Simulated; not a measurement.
The mean radii <r> (bohr) of the occupied orbitals of an atom or ion are listed with their occupations. All-electron calculation, Dirac Kohn-Sham, exchange-only B88, spin-unpolarised, spherical densities, point nucleus. Program: a radial shooting solver on a logarithmic mesh with Libxc functionals.

orbital  occ.       <r>
1s1/2       2  0.008826
2s1/2       2   0.03630
2p1/2       2   0.02787
2p3/2       4   0.04239
3s1/2       2   0.09744
3p1/2       2   0.09002
3p3/2       4    0.1159
3d3/2       4   0.09854
3d5/2       6    0.1053
4s1/2       2    0.2096
4p1/2       2    0.2056
4p3/2       4    0.2523
4d3/2       4    0.2431
4d5/2       6    0.2550
4f5/2       6    0.2338
4f7/2       8    0.2393
5s1/2       2    0.4119
5p1/2       2    0.4182
5p3/2       4    0.5074
5d3/2       4    0.5310
5d5/2       6    0.5558
6s1/2       2    0.8184
6p1/2       2    0.8654
5f5/2       6    0.6205
5f7/2       8    0.6349
6p3/2       4     1.081
6d3/2       4     1.305
6d5/2       6     1.390
7s1/2       1     1.852
7p1/2       2     2.174
7p3/2       4     3.109

Name the element and its charge. Open shells, if any, fill j = l - 1/2 first.

Answer. Z = 117, tennessine, charge 0: Ts in [Rn] 5f14 6d10 7s1 7p6. The 1s radius gives Z: for a bare nucleus <r> = (2 gamma + 1)/(2Z) with gamma = sqrt(1 - (Z/c)^2), 0.008723 bohr for Z = 117, and screening makes it slightly larger (0.008826 here). The occupations add up to 117, and the charge is Z minus that.

The calculation behind this took 0.34 s (wall time) on one thread (processor not recorded).
